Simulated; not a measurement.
`[AlH2][CH2]C[TeH]` + `C=N` → `C=NC[TeH]` + `[CH3][AlH2]`  (substitution at a C–C bond)

Gas-phase electronic energies from the program, PBE0-D4/def2-TZVP geometries. CBS: MP2 limit from def2 TZ/QZ plus the TZ coupled-cluster correction, frozen cores. This one scheme is used for every species. Functionals use def2-TZVPP. B3LYP here is the variant with VWN-RPA as its local correlation; programs differ in this. Elements past krypton have def2 core potentials. For Te outer-core shells are correlated without core-valence functions, which leaves a few kJ/mol of doubt a bond. Each species was taken in one conformer, which may not be the lowest.

`[AlH2][CH2]C[TeH]`:

```xyz
11

Al   -0.176   -1.250    1.724
C    -0.546    0.210    0.460
C     0.359    0.241   -0.755
Te   -0.167    1.898   -2.051
H     0.996   -2.280    1.427
H    -1.058   -1.388    3.038
H    -0.484    1.153    1.021
H    -1.601    0.130    0.164
H     1.406    0.376   -0.487
H     0.272   -0.663   -1.356
H     1.000    1.572   -3.186
```

`C=N`:

```xyz
5

C    -0.152   -0.337    0.126
N     0.043    0.545   -0.754
H     0.245   -0.302    1.147
H    -0.760   -1.208   -0.127
H     0.624    1.301   -0.391
```

`C=NC[TeH]`:

Cartesian coordinates in Å:
```
C 1.152 -0.852 0.480
N 0.687 -0.605 -0.659
C -0.525 0.106 -0.869
Te -1.767 0.771 0.812
H 0.647 -0.548 1.406
H 2.090 -1.398 0.556
H -0.318 1.003 -1.452
H -1.203 -0.513 -1.460
H -0.762 2.036 1.188
```

`[CH3][AlH2]`:

Z-matrix (Å, degrees):
```
C
Al 1 1.950
H 1 1.093 2 112.5
H 1 1.093 2 112.6 3 123.1
H 1 1.097 2 109.5 3 -118.4
H 2 1.590 1 120.6 3 29.8
H 2 1.590 1 120.6 3 -151.5
```

| level | ΔE (kJ/mol) | difference from CCSD(T)/CBS |
| --- | --- | --- |
| r2SCAN-D4 | -14.1 | -12.6 |
| PBE0-D4 | -9.1 | -7.6 |
| B3LYP-D4 | -10.1 | -8.6 |
| ωB97X-V | -4.2 | -2.7 |
| B2PLYP | -8.0 | -6.5 |
| PBE | -15.7 | -14.2 |
| r2SCAN | -14.3 | -12.8 |
| B3LYP | -10.9 | -9.4 |
| MP2/def2-TZVPP | -3.6 | -2.1 |
| SCS-MP2/def2-TZVPP | -1.0 | 0.5 |
| CCSD(T)/def2-TZVPP | -1.3 | 0.2 |
| MP2/def2-QZVPP | -3.6 | -2.1 |
| SCS-MP2/def2-QZVPP | -0.9 | 0.6 |
| HF/CBS(def2) | 4.3 | 5.8 |
| MP2/CBS(def2) | -3.8 | -2.3 |
| CCSD/CBS(def2) | 1.1 | 2.6 |
| CCSD(T)/CBS | -1.5 | 0 |

Largest T1 diagnostic among the species: 0.012.

From PBE to PBE0 (25 % exact exchange), in def2-TZVPP and without D4, ΔE moves by +6.0 kJ/mol. In def2-TZVPP, CCSD(T) changes the Hartree–Fock value by −5.2 kJ/mol (the triples alone add −2.6 kJ/mol) and MP2 changes it by −7.5 kJ/mol.

CCSD(T)/CBS has its own doubt, a few kJ/mol and more with outer-core shells, so smaller differences from it don't rank the levels.

Wall-clock times of runs on species here (5 to 11 atoms): PBE0-D4/def2-TZVPP single point (4 runs), 0.8 to 3.3 s each on 2 to 4 threads; r2SCAN-D4/def2-TZVPP single point (4 runs), 2.2 to 4.6 s each on 2 to 4 threads; wB97X-V/def2-TZVPP single point (4 runs), 3 to 8 s each on 2 to 4 threads; MP2/def2-QZVPP single point (2 runs), 26 to 27 s each on 4 threads; PBE0-D4/def2-TZVP vibrational analysis (3 runs), 11 s to 2.3 min each on 2 to 4 threads; CCSD(T)/def2-QZVPP single point (2 runs), 21 s to 6.2 min each on 2 threads. They ran on Arm Neoverse V1 or Arm Neoverse V2 (where recorded). Some hosts were shared, and the program was a development build.
